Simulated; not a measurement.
Consider the redistribution: `CC[SiH2][AlH2]` + `F[SiH2][SiH](F)S` → `CC[SiH2][SiH2]F` + `F[SiH]([AlH2])S`.

Program: an electronic-structure code. Geometries: PBE0-D4/def2-TZVP. ΔE: electronic, gas phase. CCSD(T)/CBS adds triple-zeta CCSD(T) − MP2 to the extrapolated MP2 energy (def2 sets, frozen cores). Functionals use def2-TZVPP. B3LYP here is the variant with VWN-RPA as its local correlation; programs differ in this. Each species was taken in one conformer, which may not be the lowest. Close contacts that the SMILES don't draw, and that count in the energies: S···Al 2.53 Å in `F[SiH]([AlH2])S`.

| level | ΔE (kJ/mol) | difference from CCSD(T)/CBS |
| --- | --- | --- |
| PBE-D4 | -14.3 | -10.1 |
| r2SCAN-D4 | -12.6 | -8.4 |
| PBE0-D4 | -9.7 | -5.5 |
| B3LYP-D4 | -3.7 | 0.5 |
| ωB97X-V | -3.2 | 1.0 |
| ωB97M-V | -10.1 | -5.9 |
| B2PLYP | -3.7 | 0.5 |
| PBE | -14.4 | -10.2 |
| r2SCAN | -12.7 | -8.5 |
| PBE0 | -10.0 | -5.8 |
| B3LYP | -3.8 | 0.4 |
| HF/def2-TZVPP | 14.6 | 18.8 |
| MP2/def2-TZVPP | -5.7 | -1.5 |
| SCS-MP2/def2-TZVPP | -2.5 | 1.7 |
| CCSD/def2-TZVPP | -0.9 | 3.3 |
| CCSD(T)/def2-TZVPP | -4.4 | -0.2 |
| HF/def2-QZVPP | 14.6 | 18.8 |
| MP2/def2-QZVPP | -5.6 | -1.4 |
| SCS-MP2/def2-QZVPP | -2.1 | 2.1 |
| HF/CBS(def2) | 14.6 | 18.8 |
| MP2/CBS(def2) | -5.5 | -1.3 |
| CCSD/CBS(def2) | -0.6 | 3.6 |
| CCSD(T)/CBS | -4.2 | 0 |

Largest T1 diagnostic among the species: 0.013.

From PBE to PBE0 (25 % exact exchange), in def2-TZVPP and without D4, ΔE moves by +4.4 kJ/mol. In def2-TZVPP, CCSD(T) changes the Hartree–Fock value by −19.0 kJ/mol (the triples alone add −3.6 kJ/mol) and MP2 changes it by −20.4 kJ/mol.

CCSD(T)/CBS has its own doubt, a few kJ/mol and more with outer-core shells, so smaller differences from it don't rank the levels.

Wall times of runs on species here (8 to 14 atoms): PBE-D4/def2-TZVPP single point (4 runs), 2.5 to 3.3 s each; B3LYP-D4/def2-TZVPP single point (4 runs), 5 to 7 s each; wB97X-V/def2-TZVPP single point (4 runs), 8.5 to 12 s each; wB97M-V/def2-TZVPP single point (4 runs), 12 to 16 s each; PBE0-D4/def2-TZVP relaxation (4 runs), 33 to 45 s each; CCSD(T)/def2-TZVPP single point (4 runs), 60 s to 15 min each. They ran on 2 to 4 threads of Arm Neoverse V1 or Arm Neoverse V2. The hosts were shared, so the times are rough. The program was a development build.
